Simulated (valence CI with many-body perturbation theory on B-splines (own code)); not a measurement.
**I4+: what the settings do**

Calculated by valence CI with perturbative core correlation (CI+MBPT): three valence electrons over a frozen Dirac-Fock core [Kr] 4d10, a basis of 6 s, 6 p, 5 d, 3 f, 1 g functions for each j, with the one-electron correlation potential Σ1 (screened to all orders), the two-electron term Σ2, the three-electron term Σ3, Breit, model QED; selected single and double excitations, second order for the rest, scaled by the run's own slope (own B-spline code, finite nucleus).

No measured levels were compared; by estimate levels hold to about 250 cm⁻¹ or 0.2 % of their energy and the worst to 1 %, as in measured heavy ions of charge 2 to 7; those with d or f electrons hold less well.

The reference run has the lowest level 5s²5p ²P°_1/2 and an ionisation energy of 51.4411 eV. Its largest variational space holds 3768 state functions.

Names give the largest LS component (configuration and term), which can be under half, so a name can repeat, a term be missing and a line seem to break the LS rules; names also repeat where a configuration has a term twice.

Changed runs:
A. Davidson tolerance 2e-05 → 0.001
B. box radius (bohr) 15.75 → 9.66
C. logarithmic knot step 0.27 → 0.2
D. scale of Σ1 1 → 0 (bad on purpose)

Excitation energies of the reference run in cm⁻¹, and shifts in cm⁻¹:

```csv
Level,Reference,A,B,C,D
5s²5p ²P°_3/2,12218,0,-0.1,+0.6,-725
5s5p² ⁴P_1/2,80587,0,-1.0,+3.4,-2562
5s5p² ⁴P_3/2,86465,0,-1.5,+3.7,-2962
5s5p² ⁴P_5/2,92155,0,-1.5,+3.9,-3227
5s5p² ²D_3/2,108660,0,+1.0,+4.0,-3529
5s5p² ²D_5/2,111683,0,+0.4,+4.2,-3800
5s5p² ²P_1/2,126091,0,+3.8,+3.8,-3318
5s5p² ²S_1/2,138614,0,+4.4,+4.4,-4078
5s5p² ²P_3/2,139944,0,+3.7,+4.4,-4058
5s²5d ²D_3/2,154613,0,+3.5,+4.4,-5388
5s²5d ²D_5/2,156048,0,+3.7,+4.4,-5516
5s²6s ²S_1/2,177350,0,+4.1,+3.6,-7309
Ionisation energy (eV),51.4411,0,+0.0008,+0.0008,-1.2370
```

No effect on these energies: A.

Cost: 5 timed runs behind this needed 57 to 81 s of wall time each (median 60 s), on one thread of Arm Neoverse V1. The hosts were shared with other jobs.
